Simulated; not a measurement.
Species: La+. Configuration: [Kr] 4d10 5s1 5p6 5d2 6p1 (not the ground configuration).

All-electron calculation, Dirac Kohn-Sham, PBEsol, spin-unpolarised, spherical densities, finite nucleus; open shells fill j = l - 1/2 first; Fermi nuclear charge, rms radius 4.855 fm. Program: a radial shooting solver on a logarithmic mesh with Libxc functionals.

Energy parts (eV):
total: -231083.81
kinetic: 247252.28
electron-nucleus: -561720.50
Hartree: 88831.86
exchange-correlation: -5447.44

Orbitals (lengths in bohr, moments of r in powers of bohr; r(max) is where P^2 peaks; r(90%) holds 90 % of the orbital's charge):
| orbital | occ. | eigenvalue (eV) | <r> | r(max) | r(90%) |
|---|---|---|---|---|---|
| 1s1/2 | 2 | -38708.73 | 0.02508 | 0.01608 | 0.0452 |
| 2s1/2 | 2 | -6169.058 | 0.1070 | 0.09112 | 0.166 |
| 2p1/2 | 2 | -5819.727 | 0.08993 | 0.06951 | 0.148 |
| 2p3/2 | 4 | -5406.888 | 0.09602 | 0.07467 | 0.156 |
| 3s1/2 | 2 | -1327.798 | 0.2850 | 0.2607 | 0.419 |
| 3p1/2 | 2 | -1180.391 | 0.2748 | 0.2473 | 0.413 |
| 3p3/2 | 4 | -1099.944 | 0.2868 | 0.2586 | 0.430 |
| 3d3/2 | 4 | -841.3777 | 0.2578 | 0.2082 | 0.404 |
| 3d5/2 | 6 | -824.1599 | 0.2616 | 0.2114 | 0.409 |
| 4s1/2 | 2 | -276.4300 | 0.6541 | 0.6086 | 0.940 |
| 4p1/2 | 2 | -222.1702 | 0.6743 | 0.6191 | 0.981 |
| 4p3/2 | 4 | -204.9904 | 0.7013 | 0.6433 | 1.02 |
| 4d3/2 | 4 | -115.9392 | 0.7608 | 0.6673 | 1.14 |
| 4d5/2 | 6 | -112.9507 | 0.7703 | 0.6752 | 1.16 |
| 5s1/2 | 1 | -48.0169 | 1.539 | 1.400 | 2.20 |
| 5p1/2 | 2 | -32.9448 | 1.714 | 1.526 | 2.49 |
| 5p3/2 | 4 | -30.2827 | 1.789 | 1.590 | 2.60 |
| 5d3/2 | 2 | -10.4983 | 2.561 | 2.079 | 3.91 |
| 5d5/2 | 0 | -10.2430 | 2.601 | 2.108 | 3.98 |
| 6p1/2 | 1 | -6.3138 | 4.698 | 4.194 | 6.77 |
| 6p3/2 | 0 | -6.0006 | 4.875 | 4.366 | 7.01 |

The highest occupied level is 6p1/2 at -6.314 eV. The configuration is held as typed, so some empty levels lie below it. The density falls to 0.001 e/bohr^3 at r = 5.01 bohr.

Cost: the calculation behind this took 0.12 s (wall time) on one thread (processor not recorded).
